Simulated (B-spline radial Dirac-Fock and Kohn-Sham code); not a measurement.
# K-shell conversion coefficients of Cm against transition energy

The computed values come from a B-spline atomic structure program: a Dirac-Hartree-Slater potential of the neutral atom with a Latter tail (no hole, which puts coefficients of high multipoles low close above an edge), finite nucleus with surface currents. Subshells within 1 keV of threshold and pair formation are left out.

```csv
energy (keV),E1,E5,M1,M3,M4,M5
200,0.0824,1.05,3.52,21.6,37.1,62.7
265,0.0446,1.26,1.60,9.48,18.9,38.0
343,0.0259,0.915,0.783,4.19,8.50,17.4
360,0.0235,0.840,0.685,3.59,7.26,14.8
372,0.0220,0.790,0.626,3.23,6.51,13.2
500,0.0123,0.419,0.280,1.26,2.41,4.64
533,0.0109,0.361,0.235,1.03,1.94,3.68
644,0.00770,0.229,0.141,0.576,1.04,1.87
1000,0.00357,0.0783,0.0435,0.158,0.256,0.410
1160,0.00278,0.0550,0.0292,0.104,0.164,0.253
1670,0.00152,0.0237,0.0109,0.0393,0.0580,0.0833
1770,0.00138,0.0208,0.00934,0.0338,0.0495,0.0704
2000,0.00113,0.0159,0.00668,0.0247,0.0357,0.0498
```

Q: How fast do they fall between 1670 and 2000 keV?

A: As powers of the energy: E1 E^-1.63, E5 E^-2.22, M1 E^-2.73, M3 E^-2.57, M4 E^-2.70, M5 E^-2.86.
